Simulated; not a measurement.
`O[SiH2]C[AsH2]` + `[SiH3]O[SiH2][SiH3]` → `O[SiH2]O[SiH2][SiH3]` + `[SiH3]C[AsH2]`  (redistribution)

Computed with an electronic-structure code on PBE0-D4/def2-TZVP structures; ΔE is electronic, products minus reactants. CCSD(T)/CBS adds triple-zeta CCSD(T) − MP2 to the extrapolated MP2 energy (def2 sets, frozen cores). DFT in def2-TZVPP. B3LYP here is the variant with VWN-RPA as its local correlation; programs differ in this. For As outer-core shells are correlated without core-valence functions, which leaves a few kJ/mol of doubt a bond. Scalar relativity is left out up to krypton. One conformer a species, not always the lowest.

```tsv
level	ΔE (kJ/mol)
B3LYP-D4	-18.7
ωB97M-V	-18.8
HF/def2-TZVPP	-18.2
MP2/def2-TZVPP	-18.4
```

Question: What does CCSD(T)/CBS give? (An estimate is asked.)

Answer: the program gave: -18.4 kJ/mol. The listed levels differ from it by -0.3, -0.4, 0.2, 0.0 kJ/mol.

Largest T1 diagnostic among the species: 0.012.

CCSD(T)/CBS has its own doubt, a few kJ/mol and more with outer-core shells, so smaller differences from it don't rank the levels.

Wall-clock times of runs on species here: PBE0-D4/def2-TZVP vibrational analysis (2 runs), 2.3 to 3.5 min each. They ran on 2 to 4 threads of Arm Neoverse V1 (where recorded). Some shared hosts; development build.
